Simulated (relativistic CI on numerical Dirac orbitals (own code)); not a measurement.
# Forbidden lines of Rn³³⁺

Computed by Dirac-Coulomb-Breit CI, KLI orbitals optimised for each configuration, QED by a radiative potential, unscaled Slater integrals (own radial code, finite nucleus).

Configurations in the expansion (outside the closed core [Ar] 3d10 4p6 4d10): 4s2.4f7, 4s2.4f6.5s, 4s2.4f5.5s2, 4s.4f8, 4f9. Levels of other configurations are missing.

| λ vac (nm) | Lower | Upper | Type | A (s⁻¹) | log gf |
| --- | --- | --- | --- | --- | --- |
| 64.264 | 4s2.4f7 8S°_7/2 [1] | 4s2.4f7 6P°_5/2 [18] | M1 | 4.55e+03 | -5.77 |
| 75.920 | 4s2.4f7 8S°_7/2 [1] | 4s2.4f7 4D°_7/2 [12] | M1 | 4.10e+03 | -5.55 |
| 80.336 | 4s2.4f7 8S°_7/2 [1] | 4s2.4f7 6I°_9/2 [11] | M1 | 1.25e+03 | -5.92 |
| 102.17 | 4s2.4f7 8S°_7/2 [1] | 4s2.4f7 6I°_7/2 [5] | M1 | 1.74e+03 | -5.66 |
| 102.55 | 4s2.4f7 8S°_7/2 [2] | 4s2.4f7 6P°_5/2 [18] | M1 | 3.02e+03 | -5.54 |
| 103.75 | 4s2.4f7 8S°_7/2 [1] | 4s2.4f7 6I°_9/2 [4] | M1 | 1.26e+03 | -5.69 |
| 110.61 | 4s2.4f7 8S°_7/2 [1] | 4s2.4f7 6P°_5/2 [3] | M1 | 9.97e+03 | -4.96 |
| 120.90 | 4s2.4f7 8S°_7/2 [2] | 4s2.4f7 4G°_5/2 [13] | M1 | 3.75e+03 | -5.31 |
| 134.63 | 4s2.4f7 6I°_9/2 [4] | 4s2.4f7 4F°_7/2 [25] | M1 | 1.61e+03 | -5.45 |
| 135.83 | 4s2.4f7 8S°_7/2 [2] | 4s2.4f7 4D°_7/2 [12] | M1 | 1.88e+03 | -5.38 |
| 138.64 | 4s2.4f7 6P°_5/2 [3] | 4s2.4f7 6D°_3/2 [23] | M1 | 5.99e+03 | -5.16 |
| 152.52 | 4s2.4f7 6I°_9/2 [4] | 4s2.4f7 6I°_11/2 [22] | M1 | 2.34e+03 | -5.01 |
| 153.38 | 4s2.4f7 6P°_5/2 [3] | 4s2.4f7 6P°_5/2 [18] | M1 | 2.48e+03 | -5.28 |
| 172.12 | 4s2.4f7 8S°_7/2 [1] | 4s2.4f7 8S°_7/2 [2] | M1 | 4.60e+03 | -4.79 |
| 183.55 | 4s2.4f7 6I°_9/2 [4] | 4s2.4f7 4F°_9/2 [15] | M1 | 9.49e+02 | -5.32 |
| 186.94 | 4s2.4f7 6I°_7/2 [5] | 4s2.4f7 6I°_7/2 [16] | M1 | 8.01e+03 | -4.47 |
| 198.41 | 4s2.4f7 6P°_5/2 [3] | 4s2.4f7 4G°_5/2 [13] | M1 | 2.79e+03 | -5.00 |
| 205.66 | 4s2.4f7 6I°_17/2 [6] | 4s2.4f7 6I°_17/2 [17] | M1 | 3.48e+03 | -4.40 |
| 251.38 | 4s2.4f7 8S°_7/2 [2] | 4s2.4f7 6I°_7/2 [5] | M1 | 4.15e+03 | -4.50 |
| 261.18 | 4s2.4f7 8S°_7/2 [2] | 4s2.4f7 6I°_9/2 [4] | M1 | 1.40e+03 | -4.85 |

Terms are leading LS components. Brackets give the number of a level in order of energy, since labels repeat. The list gives strong lines, with weight on those to low levels, among the lowest 200 of 1875 levels, so that lines to higher ones, which can be the strongest, are missing. Levels whose partners in the same complex of configurations lie outside the list can be far off, and so can their lines. Rates are taken at the computed energies, electric ones in the length gauge.

At this charge energies of transitions that change n are usually good to better than 1 %, and those within a shell (Δn = 0) to a few per cent. Terms inside the open d or f shell come out 10 to 20 % too wide with unscaled integrals.

LS names give the leading component of a level, which can be under half, so a name can repeat, a term be missing and a line seem to break the LS rules.

The run behind this needed 1.3 s of wall time on one thread (processor not recorded).
